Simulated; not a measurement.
The numbers below are computed, except where a source is named.
Isoelectronic series with 18 electrons, each ion in its NIST ground configuration. Code: a radial shooting solver on a logarithmic mesh with Libxc functionals. Model: scalar-relativistic Kohn-Sham, SCAN, spin-polarised, spherical densities, finite nucleus; meta-GGA in the generalised Kohn-Sham scheme; Fermi nuclear charge, rms radius of each element as measured or else 0.836 A^(1/3) + 0.57 fm. Total energies (hartree) and mean radii <r> (bohr):

[
 {"ion": "Ar", "configuration": "[Ar]", "E (hartree)": "-529.48683", "3p": "1.657", "3s": "1.413", "2p": "0.3760"},
 {"ion": "V5+", "configuration": "[Ar]", "E (hartree)": "-943.41369", "3p": "0.9428", "3s": "0.9063", "2p": "0.2736"},
 {"ion": "Ni10+", "configuration": "[Ar]", "E (hartree)": "-1483.71511", "3p": "0.6740", "3s": "0.6696", "2p": "0.2145"},
 {"ion": "As15+", "configuration": "[Ar]", "E (hartree)": "-2152.12821", "3p": "0.5263", "3s": "0.5312", "2p": "0.1760"},
 {"ion": "Sr20+", "configuration": "[Ar]", "E (hartree)": "-2951.10589", "3p": "0.4320", "3s": "0.4397", "2p": "0.1491"},
 {"ion": "Tc25+", "configuration": "[Ar]", "E (hartree)": "-3883.69873", "3p": "0.3661", "3s": "0.3745", "2p": "0.1290"},
 {"ion": "Cd30+", "configuration": "[Ar]", "E (hartree)": "-4953.59282", "3p": "0.3175", "3s": "0.3255", "2p": "0.1136"},
 {"ion": "I35+", "configuration": "[Ar]", "E (hartree)": "-6165.18217", "3p": "0.2799", "3s": "0.2872", "2p": "0.1013"},
 {"ion": "Ce40+", "configuration": "[Ar]", "E (hartree)": "-7523.6476", "3p": "0.2501", "3s": "0.2564", "2p": "0.09128"},
 {"ion": "Eu45+", "configuration": "[Ar]", "E (hartree)": "-9035.0744", "3p": "0.2257", "3s": "0.2309", "2p": "0.08293"},
 {"ion": "Er50+", "configuration": "[Ar]", "E (hartree)": "-10706.6876", "3p": "0.2054", "3s": "0.2095", "2p": "0.07587"},
 {"ion": "Ta55+", "configuration": "[Ar]", "E (hartree)": "-12546.9884", "3p": "0.1882", "3s": "0.1912", "2p": "0.06980"},
 {"ion": "Pt60+", "configuration": "[Ar]", "E (hartree)": "-14566.0687", "3p": "0.1735", "3s": "0.1753", "2p": "0.06453"},
 {"ion": "Bi65+", "configuration": "[Ar]", "E (hartree)": "-16775.9237", "3p": "0.1607", "3s": "0.1613", "2p": "0.05990"},
 {"ion": "Ra70+", "configuration": "[Ar]", "E (hartree)": "-19190.7200", "3p": "0.1494", "3s": "0.1489", "2p": "0.05581"},
 {"ion": "Np75+", "configuration": "[Ar]", "E (hartree)": "-21828.8147", "3p": "0.1394", "3s": "0.1377", "2p": "0.05215"}
]

Run times: 16 timed runs behind this needed 0.09 to 0.12 s of wall time each (median 0.1 s), on one thread (processor not recorded).
